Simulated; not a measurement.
C2H6AsCu⁻, that is Cu(AsH3)(vinyl) with one electron more, relaxed as a doublet with UKS PBE0-D4/def2-SVPD, starting from the PBE0-D4/def2-SVP geometry of the neutral singlet. Force threshold 0.02 eV/Å.

The highest occupied level of the relaxed charge -1 doublet lies above zero (up to 0.64 eV). Energy differences put its binding near zero (-0.04 eV; each at its own geometry, to the charge 0 singlet, at PBE0-D4/def2-TZVPD), which leaves it undecided. The relaxation made no stability test and no search for a lower SCF solution. No other spin state of charge -1 was run.

Start:

```xyz
10

Cu   -0.060   -0.332   -0.127
As   -2.138   -1.236    0.374
H    -2.515   -1.530    1.809
H    -2.551   -2.574   -0.196
H    -3.401   -0.488    0.008
C     1.648    0.404   -0.538
C     2.084    1.621   -0.176
H     2.376   -0.186   -1.122
H     1.473    2.321    0.409
H     3.084    2.000   -0.441
```

```json
{"step": "1", "energy (eV)": "-107620.6170", "largest force component (eV/Å)": "1.828", "SCF passes": "74"}
{"step": "2", "energy (eV)": "-107620.8481", "largest force component (eV/Å)": "0.905", "SCF passes": "44"}
{"step": "3", "energy (eV)": "-107621.0128", "largest force component (eV/Å)": "0.366", "SCF passes": "38"}
{"step": "4", "energy (eV)": "-107621.0656", "largest force component (eV/Å)": "0.575", "SCF passes": "31"}
{"step": "5", "energy (eV)": "-107621.0848", "largest force component (eV/Å)": "0.394", "SCF passes": "29"}
{"step": "6 (rejected)", "energy (eV)": "-107621.0550", "largest force component (eV/Å)": "1.101", "SCF passes": "30"}
{"step": "7", "energy (eV)": "-107621.1015", "largest force component (eV/Å)": "0.099", "SCF passes": "30"}
{"step": "8", "energy (eV)": "-107621.1061", "largest force component (eV/Å)": "0.108", "SCF passes": "26"}
{"step": "9", "energy (eV)": "-107621.1121", "largest force component (eV/Å)": "0.061", "SCF passes": "30"}
{"step": "10", "energy (eV)": "-107621.1173", "largest force component (eV/Å)": "0.117", "SCF passes": "29"}
{"step": "11", "energy (eV)": "-107621.1198", "largest force component (eV/Å)": "0.098", "SCF passes": "30"}
{"step": "12", "energy (eV)": "-107621.1211", "largest force component (eV/Å)": "0.066", "SCF passes": "25"}
{"step": "13", "energy (eV)": "-107621.1214", "largest force component (eV/Å)": "0.044", "SCF passes": "28"}
{"step": "14 (rejected)", "energy (eV)": "-107621.1214", "largest force component (eV/Å)": "0.029", "SCF passes": "26"}
{"step": "15", "energy (eV)": "-107621.1218", "largest force component (eV/Å)": "0.017", "SCF passes": "26"}
```

Force components are those of the run's own axes.

End:

Cartesian coordinates in Å:
```
Cu -0.059 -0.305 -0.252
As -2.069 -1.248 0.648
H -3.301 -1.934 1.927
H -2.367 -2.468 -0.212
H -3.210 -0.427 0.065
C 1.688 0.449 -0.590
C 2.158 1.666 -0.247
H 2.434 -0.142 -1.156
H 1.554 2.386 0.319
H 3.170 2.022 -0.503
```

Bonds lost: As2–H3 (atoms count from 1).

No frequencies were taken in this run, so the end may be a saddle point.

It took 97 s on 4 threads of Arm Neoverse V2 on a shared host, peak host memory 0.86 GiB.
